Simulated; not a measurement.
Reactions of `C[CH2][Al]([CH3])[Cl]`.

Isolated molecules relaxed with PBE0-D4/def2-TZVP; ΔE leaves out vibrations. CCSD(T)/CBS adds triple-zeta CCSD(T) − MP2 to the extrapolated MP2 energy (def2 sets, frozen cores). This one scheme is used for every species, atoms too. For atomizations the MP2-based limit and the directly extrapolated one differ by several kJ/mol either way, and by 10 to 25 for some Ge, Se and Sn compounds, so smaller differences from it don't rank the levels. No spin–orbit coupling; open shells (•) take unrestricted orbitals. Spin–orbit coupling would lower the free atoms: a little for Al, C, Cl. def2 core potentials past Kr. For Sn outer-core shells are correlated without core-valence functions, so the limit isn't a true one: a few kJ/mol of doubt a bond, and 10 to 20 or more in all where bonds break to atoms. Each species was taken in one conformer, which may not be the lowest. Close contacts that the SMILES don't draw, and that count in the energies: Cl···Al 2.50 Å in `[CH3][Al]([CH3])[CH2]Cl`.

(1) Order these by ΔE at CCSD(T)/CBS, lowest first. (An estimate is asked.)
A. `C[CH2][Al]([CH3])[Cl]` + H₂S → `C[CH2][Al]([CH3])[SH]` + HCl
B. `C[CH2][Al]([CH3])[Cl]` → `[CH3][Al]([CH3])[CH2]Cl`
C. `C[CH2][Al]([CH3])[Cl]` + `[Cl][SnH2][Cl]` → `C[CH2][Al]([Cl])[Cl]` + `[CH3][SnH2][Cl]`
D. `C[CH2][Al]([CH3])[Cl]` → Al• + 3 C• + Cl• + 8 H•
E. `C[CH2][Al]([CH3])[Cl]` + `CC1=[N+](C)[Sn-]([CH3])[N]1C` → `CC1=[N+](C)[Al-]([CH3])([Cl])[N]1C` + `C[CH2][Sn][CH3]`
F. `C[CH2][Al]([CH3])[Cl]` + BH₃ → `[BH2][Al]([CH3])[CH2]C` + HCl
G. `C[CH2][Al]([CH3])[Cl]` + `NCSS` → `[CH3][Al]([SH])[Cl]` + `CCSCN`
H. `C[CH2][Al]([CH3])[Cl]` → `[CH3][AlH][CH2]CCl`

Largest T1 diagnostic: 0.018, for Al•.

Results:

(1) G (-110.1 kJ/mol), C (-68.1 kJ/mol), E (-52.1 kJ/mol), A (+50.0 kJ/mol), B (+175.5 kJ/mol), F (+207.4 kJ/mol), H (+229.3 kJ/mol), D (+4814.5 kJ/mol).

Wall-clock times of runs on species here (2 to 21 atoms): PBE0-D4/def2-TZVP relaxation (17 runs), 0.6 s to 2.8 min each on 2 to 5 threads, plus one NVIDIA H100 GPU for 2 of the runs; PBE0-D4/def2-TZVP vibrational analysis (11 runs), 1.5 s to 3.2 min each on 2 to 4 threads. They ran on various AMD EPYC, Arm Neoverse and Intel Xeon processors (where recorded). Some hosts and some GPUs were shared, so the times are rough. The program was a development build.
